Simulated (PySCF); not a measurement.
C₄H₁₆Ga₂N₂, neutral, multiplicity 1. Atoms are numbered in the order given.

```xyz
24

Ga     0.0000     0.0000     1.4886
Ga     0.0000     0.0000    -1.4886
N      1.3960     0.0000     0.0000
H      2.0070    -0.8181     0.0000
H      2.0070     0.8181     0.0000
C      0.0000     1.7843     2.3631
H     -0.8884     1.9204     3.0014
H      0.0000     2.5908     1.6107
H      0.8884     1.9204     3.0014
C      0.0000    -1.7843     2.3631
H     -0.8884    -1.9204     3.0014
H      0.8884    -1.9204     3.0014
H      0.0000    -2.5908     1.6107
N     -1.3960     0.0000     0.0000
H     -2.0070    -0.8181     0.0000
H     -2.0070     0.8181     0.0000
C      0.0000     1.7843    -2.3631
H     -0.8884     1.9204    -3.0014
H      0.8884     1.9204    -3.0014
H      0.0000     2.5908    -1.6107
C      0.0000    -1.7843    -2.3631
H     -0.8884    -1.9204    -3.0014
H      0.0000    -2.5908    -1.6107
H      0.8884    -1.9204    -3.0014
```

The structure is a stationary point at B3LYP-D3(BJ)/def2-SVP. The isomer is the one that the SMILES or the coordinates give; other isomers of the formula were not compared. One conformer was computed; it need not be the lowest.

Method: M06-2X/def2-SVP in PySCF.

Atomic charges (e):

| atom | meta-Löwdin | IAO | Mulliken | Löwdin |
|---|---|---|---|---|
| Ga1 | 0.68 | 0.90 | 0.66 | 0.27 |
| Ga2 | 0.68 | 0.90 | 0.66 | 0.27 |
| N3 | -0.59 | -0.74 | -0.55 | -0.11 |
| H4 | 0.21 | 0.25 | 0.16 | 0.09 |
| H5 | 0.21 | 0.25 | 0.16 | 0.09 |
| C6 | -0.55 | -0.72 | -0.39 | -0.28 |
| H7 | 0.10 | 0.13 | 0.06 | 0.04 |
| H8 | 0.09 | 0.13 | 0.05 | 0.04 |
| H9 | 0.10 | 0.13 | 0.06 | 0.04 |
| C10 | -0.55 | -0.72 | -0.39 | -0.28 |
| H11 | 0.10 | 0.13 | 0.06 | 0.04 |
| H12 | 0.10 | 0.13 | 0.06 | 0.04 |
| H13 | 0.09 | 0.13 | 0.05 | 0.04 |
| N14 | -0.59 | -0.74 | -0.55 | -0.11 |
| H15 | 0.21 | 0.25 | 0.16 | 0.09 |
| H16 | 0.21 | 0.25 | 0.16 | 0.09 |
| C17 | -0.55 | -0.72 | -0.39 | -0.28 |
| H18 | 0.10 | 0.13 | 0.06 | 0.04 |
| H19 | 0.10 | 0.13 | 0.06 | 0.04 |
| H20 | 0.09 | 0.13 | 0.05 | 0.04 |
| C21 | -0.55 | -0.72 | -0.39 | -0.28 |
| H22 | 0.10 | 0.13 | 0.06 | 0.04 |
| H23 | 0.09 | 0.13 | 0.05 | 0.04 |
| H24 | 0.10 | 0.13 | 0.06 | 0.04 |
